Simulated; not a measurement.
Reactions of C₂H₃AlClNO, SMILES `[CH3][Al]([Cl])[N]=C=O`.

Gas-phase electronic energies from the program, PBE0-D4/def2-TZVP geometries. CCSD(T)/CBS is the MP2 limit (def2-TZVPP, def2-QZVPP) plus CCSD(T) − MP2 in def2-TZVPP, frozen cores. This one scheme is used for every species, atoms too. For atomizations the MP2-based limit and the directly extrapolated one differ by several kJ/mol either way, and by 10 to 25 for some Ge, Se and Sn compounds, so smaller differences from it don't rank the levels. Double bonds are as drawn, so ΔE can hold a change between cis and trans. Functionals use def2-TZVPP. B3LYP here is the variant with VWN-RPA as its local correlation; programs differ in this. No spin–orbit coupling; open shells (•) take unrestricted orbitals. Spin–orbit coupling would lower the free atoms: a little for Al, C, Cl, O. Each species was taken in one conformer, which may not be the lowest.

```tsv
reaction	B2PLYP (eV)	B3LYP-D4 (eV)	r2SCAN-D4 (eV)
`[CH3][Al]([Cl])[N]=C=O` → `O=C=[N][AlH][Cl]` + `[CH2]` (triplet)	4.95	4.96	4.84
`[CH3][Al]([Cl])[N]=C=O` + `BO` → `[CH3][Al]([Cl])[BH]O` + `N=C=O`	1.98	1.93	1.92
`[CH3][Al]([Cl])[N]=C=O` → Al• + 2 C• + Cl• + 3 H• + N• + O•	39.24	39.51	39.89
`[CH3][Al]([Cl])[N]=C=O` + H₂ → `O=C=[N][AlH][Cl]` + CH₄	-0.23	-0.20	-0.15
`[CH3][Al]([Cl])[N]=C=O` + H₂ → `[CH3][AlH][N]=C=O` + HCl	1.53	1.54	1.62
`[CH3][Al]([Cl])[N]=C=O` + `N=C(F)Cl` → `C/N=C(/F)Cl` + `O=C=[N][AlH][Cl]`	0.72	0.70	0.76
`[CH3][Al]([Cl])[N]=C=O` + H–F → `O=C=[N][Al]([F])[Cl]` + CH₄	-1.87	-1.83	-1.83
`[CH3][Al]([Cl])[N]=C=O` + `NB(O)O` → `COB(N)O` + `O=C=[N][AlH][Cl]`	1.04	1.00	1.07
`[CH3][Al]([Cl])[N]=C=O` + `O=C/C=C\O` → `[CH3][Al-]1([Cl])[O]C=CC=[O+]1` + `N=C=O`	-1.16	-1.23	-1.24
`[CH3][Al]([Cl])[N]=C=O` + HCl → `O=C=[N][Al]([Cl])[Cl]` + CH₄	-1.60	-1.58	-1.61
```

Q: Give the CCSD(T)/CBS values in the same order. (An estimate is asked.)

A: Computed: 5.04, 1.92, 39.41, -0.17, 1.56, 0.74, -1.78, 1.07, -1.22, -1.58 eV.

Largest T1 diagnostic: 0.018, for `O=C/C=C\O`.

Wall times of runs on species here (2 to 14 atoms): PBE0-D4/def2-TZVPP single point (19 runs), 0.05 to 3.7 s each on 2 to 4 threads, plus one NVIDIA H100 GPU for one of the runs; PBE0-D4/def2-TZVP vibrational analysis (17 runs), 0.15 s to 2.7 min each on 2 to 4 threads, plus one NVIDIA H100 GPU for one of the runs. They ran on various AMD EPYC and Arm Neoverse processors (where recorded). Some hosts and some GPUs were shared, and the program was a development build.
